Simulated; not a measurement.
Reaction (substitution at a C–Zn bond): `[SiH3][CH2][ZnH]` + `SSS` → `[SiH3]CSSS` + `[ZnH2]`

Program: an electronic-structure code. Geometries: PBE0-D4/def2-TZVP. ΔE: electronic, gas phase. CCSD(T)/CBS is the MP2 limit (def2-TZVPP, def2-QZVPP) plus CCSD(T) − MP2 in def2-TZVPP, frozen cores. DFT in def2-TZVPP. B3LYP here is the variant with VWN-RPA as its local correlation; programs differ in this. Scalar relativity is left out up to krypton. One conformer a species, not always the lowest.

```csv
level,ΔE (kJ/mol),difference from CCSD(T)/CBS
PBE-D4,34.2,-7.9
r2SCAN-D4,38.9,-3.2
PBE0-D4,36.4,-5.7
B3LYP-D4,33.2,-8.9
ωB97X-V,37.2,-4.9
ωB97M-V,38.0,-4.1
B2PLYP,43.0,0.9
PBE,41.5,-0.6
r2SCAN,41.2,-0.9
PBE0,43.1,1.0
B3LYP,44.8,2.7
HF/def2-TZVPP,42.6,0.5
MP2/def2-TZVPP,42.7,0.6
SCS-MP2/def2-TZVPP,41.9,-0.2
CCSD/def2-TZVPP,44.3,2.2
CCSD(T)/def2-TZVPP,41.9,-0.2
HF/def2-QZVPP,43.8,1.7
MP2/def2-QZVPP,43.2,1.1
SCS-MP2/def2-QZVPP,42.4,0.3
HF/CBS(def2),44.0,1.9
MP2/CBS(def2),42.9,0.8
CCSD/CBS(def2),44.6,2.5
CCSD(T)/CBS,42.1,0
```

Largest T1 diagnostic among the species: 0.016.

The D4 term adds −11.6 kJ/mol with B3LYP and −6.7 kJ/mol with PBE0; it sums over pairs of atoms, weighted by their polarisabilities, and B3LYP, whose exchange is more repulsive, gets the larger term.

CCSD(T)/CBS has its own doubt, a few kJ/mol, so smaller differences from it don't rank the levels.

Wall-clock times of runs on species here (3 to 11 atoms): PBE-D4/def2-TZVPP single point (4 runs), 0.85 to 3.8 s each; CCSD(T)/def2-TZVPP single point (2 runs), 13 s to 4.4 min each. They ran on 2 to 4 threads of various Arm Neoverse and Intel Xeon processors (where recorded). Some hosts were shared, so the times are rough. The program was a development build.
